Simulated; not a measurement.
Values are calculated unless marked as measured or tabulated.
Ionisation ladder of lead, from Pb XXIII to Pb XLIV. Each ion is in the ground configuration listed by NIST, and IE = E(next ion) - E(this ion). Code: a radial shooting solver on a logarithmic mesh with Libxc functionals. Model: scalar-relativistic Kohn-Sham, SCAN, spin-polarised, spherical densities, finite nucleus; open shells are filled with parallel spins first (spin-orbit coupling, left out, can overturn this in heavy ions); meta-GGA in the generalised Kohn-Sham scheme; Fermi nuclear charge, rms radius 5.5012 fm.

species	configuration	E (hartree)	IE, Delta-SCF (eV)	-e(HOMO) (eV)	HOMO	IE, NIST (eV)	kind	error (eV)
Pb XXIII	[Kr] 4d10 4f13 5s1	-20684.2279	637.45	624.91	5s up	650	theory	-12.5
Pb XXIV	[Kr] 4d10 4f13	-20660.8020	724.83	700.89	4f down	690	theory	+34.8
Pb XXV	[Kr] 4d10 4f12	-20634.1649	773.67	749.22	4f down	750	theory	+23.7
Pb XXVI	[Kr] 4d10 4f11	-20605.7331	823.53	798.59	4f down	810	theory	+13.5
Pb XXVII	[Kr] 4d10 4f10	-20575.4691	874.37	848.96	4f down	870	theory	+4.4
Pb XXVIII	[Kr] 4d10 4f9	-20543.3366	926.15	900.30	4f down	930	theory	-3.8
Pb XXIX	[Kr] 4d10 4f8	-20509.3012	978.84	952.55	4f down	990	theory	-11.2
Pb XXX	[Kr] 4d10 4f7	-20473.3294	1051.0	1023.5	4f up	1050	theory	+1.0
Pb XXXI	[Kr] 4d10 4f6	-20434.7075	1107.0	1079.1	4f up	1120	theory	-13.0
Pb XXXII	[Kr] 4d10 4f5	-20394.0269	1163.9	1135.6	4f up	1180	theory	-16.1
Pb XXXIII	[Kr] 4d10 4f4	-20351.2528	1221.8	1193.0	4f up	1240	theory	-18.2
Pb XXXIV	[Kr] 4d10 4f3	-20306.3516	1280.6	1251.4	4f up	1300	theory	-19.4
Pb XXXV	[Kr] 4d10 4f2	-20259.2910	1340.2	1310.6	4f up	1360	theory	-19.8
Pb XXXVI	[Kr] 4d10 4f1	-20210.0400	1400.6	1370.6	4f up	1430	theory	-29.4
Pb XXXVII	[Kr] 4d10	-20158.5687	1718.6	1691.0	4d	1704	theory	+14.6
Pb XXXVIII	[Kr] 4d9	-20095.4097	1776.4	1748.6	4d down	1760	theory	+16.4
Pb XXXIX	[Kr] 4d8	-20030.1289	1834.4	1806.5	4d down	1819	theory	+15.4
Pb XL	[Kr] 4d7	-19962.7162	1892.7	1864.7	4d down	1884	theory	+8.7
Pb XLI	[Kr] 4d6	-19893.1621	1951.1	1923.1	4d down	1945	theory	+6.1
Pb XLII	[Kr] 4d5	-19821.4604	2030.9	2001.8	4d up	2004	theory	+26.9
Pb XLIII	[Kr] 4d4	-19746.8258	2091.8	2062.6	4d up	2101	theory	-9.2
Pb XLIV	[Kr] 4d3	-19669.9522	2153.1	2123.7	4d up	2163	theory	-9.9

Reference values: NIST Atomic Spectra Database (exp. = measured, semi-emp. = semi-empirical, theory = theoretical value adopted there). The ionisation energy per charge of the ion left behind rises most, in proportion, at Pb XXXVII ([Kr] 4d10), from 38.906 to 46.450 eV. Open shells are spherical and high-spin; term and fine-structure splittings are not resolved. Spin-orbit splitting is averaged out at the scalar-relativistic level.

Run times: 23 timed runs behind this took 0.15 to 0.19 s of wall time each (median 0.18 s), on one thread (processor not recorded).
